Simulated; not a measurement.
`F[SiH2]C[SiH2]F` + `[OH][GeH3]` → `F[SiH2][O][GeH3]` + `C[SiH2]F` at 400 K and 1 bar (ligand exchange at the Si–C bond).

Calculated with an electronic-structure code (gas phase, PBE0-D4/def2-TZVP geometries, no zero-point term in ΔE). CCSD(T)/CBS adds triple-zeta CCSD(T) − MP2 to the extrapolated MP2 energy (def2 sets, frozen cores). For Ge outer-core shells are correlated without core-valence functions, which leaves a few kJ/mol of doubt a bond. Scalar relativity is left out up to krypton. Each species was taken in one conformer, which may not be the lowest.

```json
{"species": "`F[SiH2]C[SiH2]F`", "CCSD(T)/CBS energy (Eh)": "-819.54869", "H − E (kJ/mol)": "211.9", "S (J/(mol·K))": "401.1"}
{"species": "`[OH][GeH3]`", "CCSD(T)/CBS energy (Eh)": "-2153.69723", "H − E (kJ/mol)": "116.2", "S (J/(mol·K))": "291.7"}
{"species": "`F[SiH2][O][GeH3]`", "CCSD(T)/CBS energy (Eh)": "-2543.28863", "H − E (kJ/mol)": "158.4", "S (J/(mol·K))": "390.4"}
{"species": "`C[SiH2]F`", "CCSD(T)/CBS energy (Eh)": "-430.00374", "H − E (kJ/mol)": "171.0", "S (J/(mol·K))": "310.0"}
```

H − E and S are ideal-gas, rigid-rotor, harmonic terms from PBE0-D4/def2-TZVP, for one conformer and one mirror image of each species. 1 Eh = 2625.50 kJ/mol, R = 8.31446 J/(mol·K).

Question: By hand: ΔE, ΔH, ΔS and ΔG.

Answer: ΔE = (-2543.28863) + (-430.00374) − (-819.54869) − (-2153.69723) = -0.04645 Eh = -122.0 kJ/mol. Δ(H − E) = 158.4 + 171.0 − 211.9 − 116.2 = 1.3, so ΔH = -120.7 kJ/mol. ΔS = 390.4 + 310.0 − 401.1 − 291.7 = 7.6 J/(mol·K). ΔG = -120.7 − 400 × (7.6)/1000 = -123.7 kJ/mol.

Question: By hand: the equilibrium constant, and the temperature at which ΔG would vanish if ΔH and ΔS stayed fixed.

Answer: log₁₀ K = −ΔG/(RT ln 10) = 16.2. ΔH and −TΔS have one sign here, so there is no such temperature.

The number of gas molecules stays the same, so ΔS is small and ΔH decides. A doubt of 5 kJ/mol in ΔE shifts log₁₀ K by 0.7 here. Other conformers and mirror images would add mixing entropy, several J/(mol·K) or more a flexible species. Modes under 60 cm⁻¹, often nearly free rotors, make the harmonic entropy too high. These are equilibria of isolated gas molecules and say nothing of rates. Largest T1 diagnostic: 0.012 (customary marks: 0.02 for closed shells, 0.045 for open ones).

ΔS is within the doubt of such terms, so its sign, and with it that verdict, could turn.

Wall times of runs on species here (6 to 11 atoms): PBE0-D4/def2-TZVP relaxation (4 runs), 2.2 to 25 s each; PBE0-D4/def2-TZVP vibrational analysis (4 runs), 11 to 99 s each. They ran on 2 to 4 threads of various AMD EPYC, Arm Neoverse and Intel Xeon processors. The hosts were shared, so the times are rough. The program was a development build.
